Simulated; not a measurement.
Species: Db0.5+. Configuration: [Rn] 5f14 6d3 7s1.5 (fractional occupations, a model configuration). Calculated with a radial shooting solver on a logarithmic mesh with Libxc functionals: scalar-relativistic Kohn-Sham, PBE, spin-unpolarised, spherical densities, finite nucleus; Fermi nuclear charge, rms radius 5.96 fm (estimated from 0.836 A^(1/3) + 0.57 fm).

Unscreened Slater integrals over Kohn-Sham orbitals (cm^-1).

integral    value
F0(6d,6d)   81931
F2(6d,6d)   41696
F4(6d,6d)   27141
F0(6d,7s)   71221
G2(6d,7s)   28787
F0(6d,5f)  105990
F2(6d,5f)   28336
F4(6d,5f)   13731
G1(6d,5f)   11894
G3(6d,5f)  9527.3
G5(6d,5f)  7350.3
F0(6d,6p)   99710
F2(6d,6p)   44175
G1(6d,6p)   46698
G3(6d,6p)   28991
F0(7s,7s)   65277
F0(7s,5f)   83490
G3(7s,5f)  3604.1
F0(7s,6p)   80184
G1(7s,6p)  8576.6
F0(5f,5f)  221720
F2(5f,5f)  111020
F4(5f,5f)   73062
F6(5f,5f)   53897
F0(5f,6p)  162640
F2(5f,6p)   67396
G2(5f,6p)   38267
G4(5f,6p)   29087
F0(6p,6p)  139850
F2(6p,6p)   76365

Derived for the open shells (J is the average intra-shell exchange parameter used in DFT+U). 6d: Racah B = F2/49 - 5 F4/441 = 543.2 cm^-1, C = 35 F4/441 = 2154 cm^-1, C/B = 3.97, F4/F2 = 0.651, J = (F2 + F4)/14 = 4917 cm^-1.

The run behind this took 0.21 s on one thread (processor not recorded).
